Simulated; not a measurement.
The same path of CH$_{5}$NZn (8 atoms, charge 0, multiplicity 1) was run twice with different band settings. Lost on the way: C2–H7. Made: N1–H7.

The calculation used RKS BHLYP-D4/def2-SVP.

Relaxed end points:

```xyz
8
Properties=species:S:1:pos:R:3
N -0.276 0.611 -1.058
C 0.301 0.347 0.256
Zn 0.129 -1.559 0.749
H -1.279 0.493 -1.046
H -0.116 1.569 -1.343
H -0.061 1.015 1.057
H 1.382 0.526 0.199
H 0.012 -3.059 1.130
```

```xyz
8
Properties=species:S:1:pos:R:3
N 0.019 0.780 -0.794
C -0.052 0.186 0.570
Zn 0.145 -1.617 1.013
H -0.867 0.884 -1.306
H 0.447 1.706 -0.799
H -0.615 0.878 1.196
H 0.611 0.212 -1.389
H 0.404 -3.086 1.451
```

Common settings: climbing image yes; spring 5.0 eV/Å²; optimiser quadratic models (default); start path through a guess of the saddle point; force threshold 0.03 eV/Å; iteration limit 60; end points relaxed.

| run | movable images |
| --- | --- |
| 1 | 5 |
| 2 | 2 |

Q: What does each run give, and how far can it be trusted?

A: Run 1: converged after 33 iterations, highest image 3.590 eV above the first end. The profile has 2 maxima (images 3, 5) with wells between them (image 4): this band takes more than one step, which may be the mechanism or a detour left from its start path. Neighbouring images differ by up to 3.1 eV, so the band resolves the path poorly. A vibrational analysis at the climbing image gives one clearly imaginary mode, 1512i cm⁻¹: a first-order saddle point.
Run 2: converged after 17 iterations, highest image 2.747 eV above the first end. Neighbouring images differ by up to 2.3 eV, so the band resolves the path poorly. The order of the stationary point at the top wasn't checked. So few images can step over the top or miss a turn of the path.
The orbitals stay closed-shell, which can raise the energy where a bond breaks towards radicals; this wasn't checked here.

Wall time of the runs: BHLYP-D4/def2-SVP relaxation (2 runs, 8 atoms), 27 to 33 s each; BHLYP-D4/def2-SVP vibrational analysis, 50 s; BHLYP-D4/def2-SVP path search (2 runs, 8 atoms), 52 s to 4.9 min each. They ran on 2 threads of Intel Xeon Platinum 8488C (Sapphire Rapids). Launch command: `dft run input.yaml --threads 2 --pin off --max-ram 3072MiB --backend cpu --events-out ev --progress --plain --runs-dir out`. This isn't a like-for-like benchmark. The hosts were shared, and the program was a development build.
